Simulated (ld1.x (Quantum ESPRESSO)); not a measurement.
## Sc: ultrasoft pseudisation with LDA (PZ), fully relativistic reference atom.

ld1.x (Quantum ESPRESSO) 7.5 input, shortened:

```
&input
   title='Sc', zed=21., rel=2, dft='PZ', iswitch=3,
   config='[Ar] 3d1 4s2 4p0', rel_dist='average'
 /
 &inputp
   pseudotype=3, tm=.true., lloc=-1, rcloc=1.35,
   nlcc=.true.,
   which_augfun='PSQ', rmatch_augfun_nc=.true.
 /
6
3S  1  0   2.00   0.00  1.60  1.70  0.0
4S  2  0   2.00   0.00  1.60  1.70  0.0
3P  2  1   6.00   0.00  1.60  1.80  0.0
4P  3  1   0.00   0.00  1.60  1.80  0.0
3D  3  2   1.00   0.00  1.65  1.85  0.0
3D  3  2   0.00   1.00  1.65  1.85  0.0
 &test
   configts(1)='3s2 3p6 3d1 4s2 4p0'
 /
```

Open shells are filled in proportion to 2j + 1 (rel_dist='average').

Question: Is the overlap operator S = 1 + Σ q|β⟩⟨β| positive definite (Bessel basis up to 400 Ry)?

Answer: No: its lowest eigenvalue is -0.629, in the p1/2 channel, so the generalised eigenproblem breaks down once the basis is large enough.

Question: Tests: 3s2 3p6 3d1 4s1 4p0; 3s2 3p6 3d1 4s0 4p0; 3s2 3p6 3d0 4s0 4p0; 3s2 3p6 3d2 4s0 4p0; 3s2 3p6 3d1.5 4s1.5 4p0; 3s1 3p6 3d1 4s2 4p0; 3s2 3p6 3d1 4s1.5 4p0. Which has the largest error in its energy relative to the reference configuration, and how large is it?

Answer: 3s2 3p6 3d0 4s0 4p0, with -72 meV (all-electron minus pseudo) on +45.12 eV.

The ghost test of this file was not conclusive. Its overlap operator is not positive definite in a basis up to 400 Ry (lowest eigenvalue p1/2 -0.63, p3/2 -0.56), so the file is unfit for use: the generalised eigenproblem breaks down once the basis is large enough, and its test numbers describe a broken file.

Time and hardware: the calculation behind this took 3.2 s of wall time on one thread (processor not recorded).
